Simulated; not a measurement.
Valence configurations of neutral francium (all share [Rn]). All-electron calculation, scalar-relativistic Kohn-Sham, PBEsol, spin-polarised, spherical densities, point nucleus; open shells are filled with parallel spins first (spin-orbit coupling, left out, can overturn this in heavy ions). Program: a radial shooting solver on a logarithmic mesh with Libxc functionals. Energies are relative to 7s1; eigenvalues in eV for spin up.

| valence | E (eV) | moment (Bohr magnetons) | e(5f) | e(6d) | e(7p) | e(7s) |
|---|---|---|---|---|---|---|
| 7s1 | 0.000 | 1 | - | - | - | -2.386 |
| 6d0.5 7s0.5 | 1.004 | 1 | - | -0.508 | - | -2.497 |
| 7p1 | 1.638 | 1 | - | - | -1.386 | - |
| 6d1 | 1.983 | 1 | - | -0.669 | - | - |
| 5f1 | 3.166 | 1 | -0.464 | - | - | - |

NIST lists [Rn] 7s1 as the ground configuration; this level of theory agrees among the configurations tried. The energies are those of spherical high-spin densities, not of single terms.

Time and hardware: 5 timed runs behind this needed 0.35 to 0.56 s of wall time each (median 0.38 s), on one thread (processor not recorded).
